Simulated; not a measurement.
Results of a calculation; reference values are marked as such.
Task: All-electron atom: Th4+ in [Rn]. Code: a radial shooting solver on a logarithmic mesh with Libxc functionals. Model: scalar-relativistic Kohn-Sham, SCAN, spin-polarised, spherical densities, finite nucleus; meta-GGA in the generalised Kohn-Sham scheme; Fermi nuclear charge, rms radius 5.7848 fm. Some entries of the table are withheld. Estimate them.

orbital,occ.,eigenvalue (eV),<1/r> (bohr^-1),r(max) (bohr)
1s,2,-110065.2,(1),0.008451
2s,2,-20473.50,27.81,0.04992
2p,6,(2),23.49,0.04242
3s,2,-5172.257,10.27,0.1411
3p,6,-4238.639,9.050,0.1433
3d,10,-3396.579,8.409,0.1172
4s,2,-1333.529,(3),(4)
4p,6,-1027.008,3.958,0.3352
4d,10,-707.0131,3.572,0.3389
4f,14,-365.7047,3.220,0.2966
5s,2,-320.1806,1.986,0.6605
5p,6,-226.9690,1.723,0.7325
5d,10,-125.2848,1.423,0.8310
6s,2,-79.2415,0.8592,1.411
6p,6,-55.6189,(5),1.653

Result: 
(1) 1s <1/r> (bohr^-1): 117.9
(2) 2p eigenvalue (eV): -17145.02
(3) 4s <1/r> (bohr^-1): 4.468
(4) 4s r(max) (bohr): 0.3149
(5) 6p <1/r> (bohr^-1): 0.7136

The run behind this needed 0.37 s on one thread (processor not recorded).
